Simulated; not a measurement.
A set of 12 reactions (redistribution), with CCSD(T)/CBS values in kJ/mol:

| reaction | ΔE |
| --- | --- |
| `CO[SiH](N)Cl` + `N#CC[SeH]` → `CO[SiH](Cl)C#N` + `NC[SeH]` | 84.5 |
| `[OH][GaH][F]` + `O[SiH]([SiH3])[GaH2]` → `[OH][GaH][GaH2]` + `O[SiH](F)[SiH3]` | -90.6 |
| `[AlH2][CH2][GaH2]` + `BOC=N` → `N=C[O][AlH2]` + `B[CH2][GaH2]` | -23.9 |
| `FCB1N[SiH2]1` + `O[SiH](O)O` → `OB1N[SiH2]1` + `O[SiH](O)CF` | 34.0 |
| `C[O][SnH2][Se]C` + `[F][Al]([Cl])[Br]` → `C[Se][Al]([F])[Cl]` + `C[O][SnH2][Br]` | 9.6 |
| `C[Si](C)(F)BF` + `BN(C)C` → `CN(C)BF` + `B[Si](C)(C)F` | 7.1 |
| `C[SiH](F)N[SiH2]O` + `[CH3][GeH]([NH2])[OH]` → `C[SiH2]N[SiH2]O` + `[CH3][Ge]([NH2])([OH])[F]` | 73.0 |
| `[BH2][GeH2][SiH2][SiH3]` + `C=CB[SiH2][SiH3]` → `[SiH3][SiH2][GeH2][SiH2][SiH3]` + `BBC=C` | -34.1 |
| `CO[SiH2]OC` + `C[Si@H](O)O[Si@@H](O)F` → `CO[SiH2]O[SiH](O)F` + `CO[SiH](C)O` | 3.7 |
| `[Cl][Al]1[CH2][CH2]1` + `C[SiH](C)[AlH2]` → `[CH2]1[CH2][AlH]1` + `C[SiH](C)[AlH][Cl]` | -21.3 |
| `CO[SiH](N)Cl` + `FC1[SiH2]C1=S` → `CO[Si](N)(F)Cl` + `S=C1C[SiH2]1` | -269.1 |
| `C[O][Al]([OH])[SiH3]` + `B[Si](O)(O)F` → `B[Si](O)(F)[SiH3]` + `C[O][Al]([OH])[OH]` | 8.7 |

Calculated with an electronic-structure code (gas phase, PBE0-D4/def2-TZVP geometries, no zero-point term in ΔE). CCSD(T)/CBS is the MP2 limit (def2-TZVPP, def2-QZVPP) plus CCSD(T) − MP2 in def2-TZVPP, frozen cores. DFT in def2-TZVPP. B3LYP here is the variant with VWN-RPA as its local correlation; programs differ in this. def2 core potentials past Kr. For Br, Ga, Ge, Se, Sn outer-core shells are correlated without core-valence functions, which leaves a few kJ/mol of doubt a bond. Scalar relativity is left out up to krypton. Each species was taken in one conformer, which may not be the lowest.

Give the mean, mean absolute and largest difference (level minus CCSD(T)/CBS, kJ/mol) for: r2SCAN-D4, PBE0-D4, B3LYP-D4, ωB97M-V, B2PLYP, r2SCAN, PBE0, B3LYP, HF/def2-TZVPP, SCS-MP2/def2-TZVPP, CCSD(T)/def2-TZVPP, MP2/def2-QZVPP, MP2/CBS(def2), CCSD/CBS(def2). (Estimate.)

The program gave:
```csv
level,mean,mean absolute,largest
r2SCAN-D4,0.8,4.1,15.0
PBE0-D4,1.3,4.5,19.0
B3LYP-D4,-0.1,3.9,15.8
ωB97M-V,0.0,2.3,7.2
B2PLYP,0.2,2.3,8.4
r2SCAN,0.8,3.9,15.3
PBE0,1.4,4.2,19.9
B3LYP,0.2,3.7,17.5
HF/def2-TZVPP,-2.5,5.4,-11.1
SCS-MP2/def2-TZVPP,0.1,1.4,4.2
CCSD(T)/def2-TZVPP,1.0,1.7,5.4
MP2/def2-QZVPP,-0.1,2.0,-6.0
MP2/CBS(def2),-0.5,2.1,-6.8
CCSD/CBS(def2),-0.8,1.4,-5.2
```

The largest T1 diagnostic in the set is 0.017, for `FC1[SiH2]C1=S` (customary mark 0.02).

CCSD(T)/CBS is a level of theory with its own doubt, and the functionals carry their triple-zeta basis error, so these figures describe this set and don't rank the functionals.

Wall-clock times of runs on species here (4 to 17 atoms): PBE0-D4/def2-TZVPP single point (47 runs), 1.5 to 13 s each on 2 to 4 threads, plus one NVIDIA H100 GPU for 8 of the runs; B97M-V/def2-TZVPP single point (32 runs), 2.5 to 25 s each on 2 to 4 threads, plus one NVIDIA H100 GPU for one of the runs; MP2/def2-QZVPP single point (47 runs), 3.2 to 90 s each on 2 to 4 threads, plus one NVIDIA H100 GPU for 8 of the runs; PBE0-D4/def2-TZVP vibrational analysis (31 runs), 45 s to 8.4 min each on 2 to 4 threads. They ran on various AMD EPYC, Arm Neoverse and Intel Xeon processors (where recorded). Some hosts and some GPUs were shared, and the program was a development build.
